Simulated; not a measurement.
Consider the isomerisation: `[CH3][Ga]([SiH3])[SH]` → `[CH3][GaH][SiH2]S`.

Gas-phase electronic energies from the program, PBE0-D4/def2-TZVP geometries. CBS: MP2 limit from def2 TZ/QZ plus the TZ coupled-cluster correction, frozen cores. DFT in def2-TZVPP. For Ga outer-core shells are correlated without core-valence functions, which leaves a few kJ/mol of doubt a bond. Scalar relativity is left out up to krypton. Each species was taken in one conformer, which may not be the lowest. Close contacts that the SMILES don't draw, and that count in the energies: S···Ga 2.84 Å in `[CH3][GaH][SiH2]S`.

```
             level  ΔE (kJ/mol)
           ωB97X-V         61.0
CCSD(T)/def2-TZVPP         62.5
    MP2/def2-QZVPP         59.6
     MP2/CBS(def2)         58.9
```

Problem. What does CCSD(T)/CBS give? (Estimate.)

Solution. The calculation gave: +60.6 kJ/mol. The listed levels differ from it by 0.4, 1.9, -1.0, -1.7 kJ/mol.

Largest T1 diagnostic among the species: 0.013.

From PBE to PBE0 (25 % exact exchange), in def2-TZVPP and without D4, ΔE moves by +3.1 kJ/mol. In def2-TZVPP, CCSD(T) changes the Hartree–Fock value by −17.6 kJ/mol (the triples alone add −3.0 kJ/mol) and MP2 changes it by −19.3 kJ/mol. The D4 term adds −4.5 kJ/mol with B3LYP and −2.1 kJ/mol with PBE0; it sums over pairs of atoms, weighted by their polarisabilities, and B3LYP, whose exchange is more repulsive, gets the larger term.

B3LYP here is the variant with VWN-RPA as its local correlation; programs differ in this.

CCSD(T)/CBS has its own doubt, a few kJ/mol and more with outer-core shells, so smaller differences from it don't rank the levels.

Wall times of runs on species here (11 atoms): PBE0-D4/def2-TZVPP single point (2 runs), 3.3 s each; wB97X-V/def2-TZVPP single point (2 runs), 8 s each; MP2/def2-QZVPP single point (2 runs), 20 to 21 s each; PBE0-D4/def2-TZVP relaxation (2 runs), 46 to 48 s each; CCSD(T)/def2-TZVPP single point (2 runs), 2.3 min each. They ran on 4 threads of Arm Neoverse V2. The hosts were shared with other jobs. The program was a development build.
